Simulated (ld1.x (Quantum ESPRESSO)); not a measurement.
**PBE TM dataset for ruthenium (Ru), fully relativistic all-electron reference.**

```json
{
 "Element": "ruthenium (Ru)",
 "Generator": "ld1.x (Quantum ESPRESSO) 7.5",
 "Type": "norm-conserving Troullier–Martins (Kleinman–Bylander form)",
 "Functional": "PBE",
 "Relativity": "fully relativistic",
 "Frozen core": "[Kr]",
 "Valence charge": "8",
 "Reference configuration": "4d7.5 5s0.5 5p0",
 "Partial waves": "5p (bound, empty): rc 3.20 bohr; 4d (bound): rc 1.20 bohr; 4f channel at 0.2 Ry: rc 2.70 bohr; 5s (bound): rc 2.10 bohr",
 "Local potential": "the s channel",
 "Core correction": "Bessel-smoothed model core inside 0.85 bohr"
}
```

Open shells are filled in proportion to 2j + 1 (rel_dist='average').

All-electron outer shells of the reference configuration (PBE, scalar-relativistic, ld1.x):

```
shell  level (eV)  outermost node (bohr)  outermost maximum (bohr)
   4s      -74.90                   0.48                      0.92
   4p      -45.01                   0.49                      0.98
   4d       -4.12                   0.48                      1.23
   5s       -3.80                   1.24                      2.80
   5p       -0.71                   1.42                      4.17
```

Task: Does the generator finish with these settings?

Result: Yes, a potential is produced and its reference levels are reproduced.

Task: Estimate the cutoffs (Ry, on a coarse ladder) from which the occupation-weighted sum of valence levels, in a spherical-Bessel basis at the reference potential, stays within 10 and 1 mRy of its value at 400 Ry.

Result: 70 Ry and 90 Ry.

Task: What does a ghost test show?

Result: No extra level below or beside the all-electron valence levels (p1/2, p3/2, d3/2, d5/2, f5/2, f7/2, s tested).

Task: Which valence shell sets the plane-wave cutoff?

Result: 4d: its level needs 70 Ry to come within 1 mRy, against 30 Ry for 5s.

Task: Tests: 4d7 5s1 5p0; 4d7 5s0 5p0; 4d6 5s0 5p0; 4d6 5s2 5p0; 4d7 5s0 5p1; 4d8 5s0 5p0; 4d6 5s1 5p1. Which has the largest error in its energy relative to the reference configuration, and how large is it?

Result: 4d6 5s0 5p0, with -231 meV (all-electron minus pseudo) on +25.80 eV.

The calculation behind this took 1.7 s on one thread (processor not recorded).
